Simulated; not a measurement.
Cartesian coordinates (Å):
SMILES: BCN=C
```xyz
10

B      1.6458    -0.1600     0.3157
C      0.3416    -0.0066    -0.5194
N     -0.8319    -0.6605     0.0189
C     -1.8296     0.0460     0.3222
H      2.6131     0.4389    -0.0423
H      1.7051    -0.8719     1.2666
H      0.1687     1.0517    -0.7845
H      0.6032    -0.4961    -1.4745
H     -1.8641     1.1350     0.1801
H     -2.7118    -0.4274     0.7476
```
Charge 0, spin multiplicity 1.

Computed with frozen-core CCSD(T)/cc-pVTZ // B3LYP-D3(BJ)/def2-TZVP. The restricted HF reference is unstable towards unrestricted orbitals.

HF energy: -158.36405 Ha
MP2 correlation energy: -0.63600 Ha

Estimate the CCSD correlation energy, the (T) correction, the total energy and the T1 diagnostic.


| Quantity | Value |
|---|---|
| CCSD correlation energy | -0.67404 Ha |
| (T) correction | -0.02850 Ha |
| CCSD(T) total energy | -159.06659 Ha |
| T1 diagnostic | 0.012 |
